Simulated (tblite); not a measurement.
Compound: C3H6F2O2Si.
Geometry (GFN2-xTB, Å), atoms numbered from 1 in this order:
```xyz
14
C3H6F2O2Si angstrom
O      0.3323   -0.6591   -0.9103
C      0.1959   -0.2323    0.2039
C     -1.1386   -0.1719    0.9274
C     -2.2844   -0.0390   -0.0637
F     -2.4054    1.2425   -0.4819
F     -3.4650   -0.3532    0.5229
O      1.1910    0.2137    0.9363
Si     2.7697    0.2619    0.3761
H     -1.2701   -1.1006    1.4881
H     -1.1440    0.6635    1.6293
H     -2.1569   -0.6774   -0.9505
H      3.1877   -1.0997    0.0679
H      3.3702    0.8150    1.5801
H      2.8168    1.1361   -0.7877
```

Computed values, GFN2-xTB/tblite, gas phase, harmonic and unscaled. Against measured fundamentals such values can be off by several per cent, at times by over 20. Modes of hydrogen on silicon can be 10 to 20 % off. One conformer, not necessarily the lowest.

Harmonic wavenumbers (cm⁻¹): 25.7, 51.2, 82.6, 96.5, 124.5, 176.5, 293.1, 352.2, 456.6, 517.7, 554.5, 590.7, 617.9, 705.2, 739.3, 753.7, 771.9, 795.8, 880.1, 964.0, 1017.6, 1036.8, 1099.5, 1132.9, 1202.3, 1250.4, 1270.1, 1315.6, 1407.2, 1768.7, 2315.8, 2328.1, 2347.1, 2910.8, 2977.1, 3004.6.

A = 5027, B = 696.0, C = 686.4 MHz; mass 140.011 u (most abundant isotopes); point group C1, symmetry number 1.

Task: Zero-point energy?

Result: Half the sum of the wavenumbers: 18967 cm⁻¹ = 54.23 kcal/mol.

Task: What is S at 200 K and 1 bar for an ideal gas of classical rigid rotors and harmonic oscillators?

Result: Translation 38.76, rotation 28.09, vibration 21.88: S = 88.7 cal/(mol K).

Task: And Cp and H(200 K) − H(0)?

Result: Cp = 26.95 cal/(mol K), of which vibrations give 19.00 (their classical limit is 36 R = 71.5); H(200 K) − H(0) = 3.72 kcal/mol without the zero-point energy, 2.13 from vibrations.

Task: Blend soft modes into free rotors: weight 1/[1 + (100 cm⁻¹/ν̃)⁴] for the oscillator and the rest for a rotor with moment μB/(μ + B), μ = h/(8π²ν), B = 10⁻⁴⁴ kg m². What vibrational entropy results?

Result: 19.16 cal/(mol K) in place of 21.88, which changes −T·S at 200 K by +0.54 kcal/mol.

Task: Which modes carry the vibrational entropy at 200 K?

Result: 25.7 cm⁻¹: 5.34; 51.2 cm⁻¹: 3.98; 82.6 cm⁻¹: 3.05; 96.5 cm⁻¹: 2.75; 124.5 cm⁻¹: 2.27; 176.5 cm⁻¹: 1.64 cal/(mol K); the other 30 give 2.84 together.

Hindered rotation and anharmonicity are outside this model. Other conformers, if any are populated, would add a mixing term that is left out. The structure is chiral; the term R ln 2 for an equal mix with its mirror image is left out.

Timing: the GFN2-xTB harmonic vibrations run behind this (14 atoms in its input) took 1.2 s of wall time on one thread of Intel Xeon at 2.5 GHz, with a peak memory of 0.18 GiB. The host was shared, so the time is rough.
